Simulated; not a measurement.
`C=[C](N)[GaH][CH3]` + `BO` → `BOC(=C)N` + `[CH3][GaH2]`  (substitution at a C–Ga bond)

Computed with an electronic-structure code on PBE0-D4/def2-TZVP structures; ΔE is electronic, products minus reactants. CCSD(T)/CBS is the MP2 limit (def2-TZVPP, def2-QZVPP) plus CCSD(T) − MP2 in def2-TZVPP, frozen cores. This one scheme is used for every species. DFT in def2-TZVPP. B3LYP here is the variant with VWN-RPA as its local correlation; programs differ in this. For Ga outer-core shells are correlated without core-valence functions, which leaves a few kJ/mol of doubt a bond. Scalar relativity is left out up to krypton. Each species was taken in one conformer, which may not be the lowest.

```csv
level,ΔE (kJ/mol),difference from CCSD(T)/CBS
PBE0-D4,55.1,-13.7
B3LYP-D4,55.5,-13.3
ωB97X-V,53.6,-15.2
ωB97M-V,56.6,-12.2
r2SCAN,52.1,-16.7
HF/def2-TZVPP,44.3,-24.5
MP2/def2-TZVPP,72.1,3.3
CCSD/def2-TZVPP,62.3,-6.5
MP2/def2-QZVPP,74.4,5.6
MP2/CBS(def2),76.6,7.8
CCSD(T)/CBS,68.8,0
```

Largest T1 diagnostic among the species: 0.014.

In def2-TZVPP, CCSD(T) changes the Hartree–Fock value by +20.0 kJ/mol (the triples alone add +2.0 kJ/mol) and MP2 changes it by +27.8 kJ/mol. The D4 term adds +3.7 kJ/mol with B3LYP and +2.2 kJ/mol with PBE0; it sums over pairs of atoms, weighted by their polarisabilities, and B3LYP, whose exchange is more repulsive, gets the larger term.

CCSD(T)/CBS has its own doubt, a few kJ/mol and more with outer-core shells, so smaller differences from it don't rank the levels.

Wall-clock times of runs on species here (5 to 13 atoms): PBE0-D4/def2-TZVPP single point (4 runs), 0.65 to 3.6 s each on 2 to 4 threads, plus one NVIDIA H100 GPU for one of the runs; CCSD(T)/def2-QZVPP single point, 37 s on 2 threads. They ran on AMD EPYC 7R13 or Arm Neoverse V1 (where recorded). Some hosts and some GPUs were shared, so the times are rough. The program was a development build.
